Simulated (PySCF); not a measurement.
## Computed properties of CH₃, SMILES [CH3+], charge +1

CH3, SMILES [CH3+], charge +1. Geometry: ωB97X-D3(BJ)/def2-TZVPD. The ion has only one conformer. All values are computed for the isolated molecule unless a solvent is named; none is compared with measurement here.

**Structure.** The optimised structure has D3h symmetry. All 6 harmonic modes at ωB97X-D3(BJ)/def2-TZVPD (PySCF) are real, so it is a minimum.

**Vibrations.** The strongest infrared lines (harmonic, unscaled, degenerate partners summed) lie at 3240 cm⁻¹ (134 km/mol, H 89 %, C 11 %), 1414 cm⁻¹ (37 km/mol, H 91 %, C 9 %), 1421 cm⁻¹ (8 km/mol, H 80 %, C 20 %). The softest mode is at 1414 cm⁻¹ and the zero-point energy is 19.7 kcal/mol.

**Electronic structure.** CAM-B3LYP/def2-TZVPD (PySCF) places the frontier levels at -23.20 and -11.59 eV, a gap of 11.61 eV and a mean polarisability of 9.0 bohr³. PBE/def2-TZVPD (PySCF) at the same geometry gives -19.98 and -14.48 eV, so its gap is 6.11 eV narrower. An orbital gap is neither the optical nor the fundamental gap.

**Excitations.** TDA-ωB97X/def2-TZVPD (PySCF) has S1 at 6.10 eV (203 nm, f = 0.000, dark); the most intense of the 10 singlets computed lies at 17.10 eV (f = 0.51). Strengths of degenerate partners are summed. T1 (TDA) is at 5.07 eV, 1.03 eV under S1. TDA-PBE/def2-TZVPD (PySCF) puts S1 at 5.82 eV. No vertical singlet excitation falls in the visible range (under 3.1 eV).

**NMR.** GIAO shifts at PBE0/pcSseg-2 (PySCF) (non-relativistic, atoms alike by connectivity averaged): ¹³C at 426.5 ppm against TMS; ¹H at 15.9 ppm against TMS.

**Solvation.** SMD-B3LYP/def2-SVP (PySCF) gives -82.1 kcal/mol in water, -82.0 kcal/mol in N,N-dimethylformamide, -70.0 kcal/mol in chlorobenzene (1 M in both phases, gas-phase geometry); water and N,N-dimethylformamide hold the ion equally well within the model's accuracy, and chlorobenzene holds it less. The model leaves out chemical reaction with the solvent, which the bare cation would undergo in water.
